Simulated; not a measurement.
Values are calculated unless marked as measured or tabulated.
Ionisation ladder of iridium, from Ir XXIII to Ir XLIV. Each ion is in the ground configuration listed by NIST, and IE = E(next ion) - E(this ion). Code: a radial shooting solver on a logarithmic mesh with Libxc functionals. Model: Dirac Kohn-Sham, BLYP, spin-unpolarised, spherical densities, finite nucleus; open shells fill j = l - 1/2 first; Fermi nuclear charge, rms radius 5.4032 fm.

| species | configuration | E (hartree) | IE, Delta-SCF (eV) | <r> HOMO (bohr) | IE, NIST (eV) | kind | error (eV) |
|---|---|---|---|---|---|---|---|
| Ir XXIII | [Kr] 4d10 4f9 | -17655.6793 | 649.67 | 0.459 | 670 | theory | -20.3 |
| Ir XXIV | [Kr] 4d10 4f8 | -17631.8044 | 696.79 | 0.451 | 720 | theory | -23.2 |
| Ir XXV | [Kr] 4d10 4f7 | -17606.1979 | 745.08 | 0.444 | 770 | theory | -24.9 |
| Ir XXVI | [Kr] 4d10 4f6 | -17578.8166 | 799.24 | 0.434 | 820 | theory | -20.8 |
| Ir XXVII | [Kr] 4d10 4f5 | -17549.4453 | 850.15 | 0.427 | 870 | theory | -19.9 |
| Ir XXVIII | [Kr] 4d10 4f4 | -17518.2029 | 902.19 | 0.421 | 920 | theory | -17.8 |
| Ir XXIX | [Kr] 4d10 4f3 | -17485.0481 | 955.34 | 0.415 | 980 | theory | -24.7 |
| Ir XXX | [Kr] 4d10 4f2 | -17449.9399 | 1009.6 | 0.409 | 1030 | theory | -20.4 |
| Ir XXXI | [Kr] 4d10 4f1 | -17412.8380 | 1064.9 | 0.404 | 1080 | theory | -15.1 |
| Ir XXXII | [Kr] 4d10 | -17373.7026 | 1331.4 | 0.423 | 1331 | theory | +0.4 |
| Ir XXXIII | [Kr] 4d9 | -17324.7744 | 1384.9 | 0.420 | 1381 | theory | +3.9 |
| Ir XXXIV | [Kr] 4d8 | -17273.8785 | 1439.1 | 0.417 | 1436 | theory | +3.1 |
| Ir XXXV | [Kr] 4d7 | -17220.9927 | 1493.8 | 0.413 | 1493 | theory | +0.8 |
| Ir XXXVI | [Kr] 4d6 | -17166.0951 | 1549.2 | 0.410 | 1548 | theory | +1.2 |
| Ir XXXVII | [Kr] 4d5 | -17109.1643 | 1605.1 | 0.407 | 1603 | theory | +2.1 |
| Ir XXXVIII | [Kr] 4d4 | -17050.1790 | 1685.4 | 0.398 | 1684 | theory | +1.4 |
| Ir XXXIX | [Kr] 4d3 | -16988.2416 | 1743.3 | 0.395 | 1739 | theory | +4.3 |
| Ir XL | [Kr] 4d2 | -16924.1764 | 1801.8 | 0.392 | 1801 | theory | +0.8 |
| Ir XLI | [Kr] 4d1 | -16857.9626 | 1860.8 | 0.389 | 1857 | theory | +3.8 |
| Ir XLII | [Kr] | -16789.5803 | 2086.7 | 0.398 | 2083 | theory | +3.7 |
| Ir XLIII | [Ar] 3d10 4s2 4p5 | -16712.8959 | 2144.6 | 0.396 | 2139 | theory | +5.6 |
| Ir XLIV | [Ar] 3d10 4s2 4p4 | -16634.0819 | 2202.9 | 0.394 | 2201 | theory | +1.9 |

Reference values: NIST Atomic Spectra Database (exp. = measured, semi-emp. = semi-empirical, theory = theoretical value adopted there). The ionisation energy per charge of the ion left behind rises most, in proportion, at Ir XXXII ([Kr] 4d10), from 34.352 to 41.606 eV. Spin polarisation and multiplet splitting are left out, so open shells lie too high by an amount that depends on their filling.

Beside tabulated values, note that spin-unpolarised runs miss the spin-polarisation part of the exchange energy of open shells.

Cost: 23 timed runs behind this took 0.08 to 0.12 s of wall time each (median 0.09 s), on one thread (processor not recorded).
